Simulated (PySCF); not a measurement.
EPR parameters of C5H5F2O3

C₅H₅F₂O₃ (doublet state).
Cartesian coordinates in Å at the GFN2-xTB level; atoms count from 1:
```xyz
15
C5H5F2O3 angstrom
O     -2.7938   -0.0921    1.0467
C     -1.7536   -0.1460    0.4612
C     -1.2766    0.7954   -0.6308
O     -0.0857    0.2315   -1.1536
C      0.4729   -0.5986   -0.2191
O      1.3597    0.1784    0.7129
C      2.3987    0.7976    0.2557
F      3.3616    0.0743   -0.3503
F      2.2246    1.9323   -0.4480
C     -0.6383   -1.1565    0.6537
H     -1.0837    1.7868   -0.2009
H     -1.9992    0.8963   -1.4424
H      1.1131   -1.3282   -0.7221
H     -0.9625   -2.1411    0.3164
H     -0.3417   -1.2220    1.6987
```

The hyperfine couplings belong to this conformer and change with its torsions.

Identity: `O1CC(=O)C[C@@H]1O[C](F)F` [radical].

Computed, not measured: PySCF, UKS B3LYP, pcH-1 on C F H O, non-relativistic, mean-field spin-orbit, GIAO. Isolated species at its GFN2-xTB geometry (one conformer only). A GFN2-xTB geometry isn't a minimum of the functional, and hyperfine couplings can be far from their values at a DFT geometry. The SCF solution wasn't tested for stability.

- g1, g2, g3: 2.00181, 2.00403, 2.00421
- g_iso: 2.00335
- Form of g: close to axial: the two nearest values differ by 7 % of g3 − g1
- ⟨S²⟩: 0.7523 (exact 0.7500)
- α and β electrons: 39, 38
- Basis functions: 300

Hyperfine couplings atom by atom, in mT; T1 to T3 are the principal values of the dipolar part (MHz turned into mT with g_iso):

| atom | isotope | a_iso | T1 | T2 | T3 | Mulliken spin population |
| --- | --- | --- | --- | --- | --- | --- |
| O1 | 17O | 0.00 | -0.01 | 0.00 | 0.00 | 0.00 |
| C2 | 13C | 0.00 | -0.01 | -0.01 | 0.02 | 0.00 |
| C3 | 13C | -0.02 | -0.01 | -0.01 | 0.02 | 0.00 |
| O4 | 17O | -0.08 | -0.26 | 0.12 | 0.14 | 0.01 |
| C5 | 13C | 2.00 | -0.34 | -0.33 | 0.67 | 0.08 |
| O6 | 17O | -5.63 | -0.30 | 0.13 | 0.17 | -0.01 |
| C7 | 13C | 20.78 | -2.62 | -2.61 | 5.23 | 0.80 |
| F8 | 19F | 11.75 | -7.36 | -6.63 | 13.99 | 0.05 |
| F9 | 19F | 12.25 | -8.02 | -7.29 | 15.32 | 0.06 |
| C10 | 13C | -0.06 | -0.03 | -0.02 | 0.05 | 0.00 |
| H11 | 1H | 0.03 | -0.05 | -0.04 | 0.09 | 0.00 |
| H12 | 1H | 0.03 | -0.03 | -0.03 | 0.06 | 0.00 |
| H13 | 1H | -0.09 | -0.20 | 0.00 | 0.20 | 0.00 |
| H14 | 1H | 0.20 | -0.04 | -0.03 | 0.07 | 0.00 |
| H15 | 1H | 0.06 | -0.07 | -0.05 | 0.11 | 0.00 |

The Mulliken spin populations are largest on C7 (+0.80), C5 (+0.08) and F9 (+0.06). C7 is the only atom above +0.15. The angles at C7 add up to 345.4°, so it is pyramidal.

Axes: g3 points within 14° of the O6–C7 bond.

Under fast tumbling the dipolar parts average out, and these isotropic splittings remain: 2 × 19F (F8/F9, I = 1/2, 3 lines) with 12.00 mT, 1 × 1H (H14, I = 1/2, 2 lines) with 0.20 mT, 1 × 1H (H13, I = 1/2, 2 lines) with 0.09 mT, 1 × 1H (H15, I = 1/2, 2 lines) with 0.06 mT and 1 × 1H (H11, I = 1/2, 2 lines) with 0.03 mT.

Nuclei that the bonding pattern makes equivalent are averaged, as if the motion that swaps them (rotation, inversion, ring flip) were fast.

The 13C coupling of C7 (582.7 MHz) shows only in satellite lines or after enrichment, since that isotope makes up about 1.07 % of natural carbon.

The 17O coupling of O6 (-157.8 MHz) shows only in satellite lines or after enrichment, since that isotope makes up about 0.038 % of natural oxygen.

Examples of negative spin density at the nucleus (bohr⁻³): C10 (-0.0015).

The PySCF run behind this (15 atoms in its input) took 91 s on one thread of Arm Neoverse V1, with a peak memory of 1 GiB. The host was shared with other jobs.
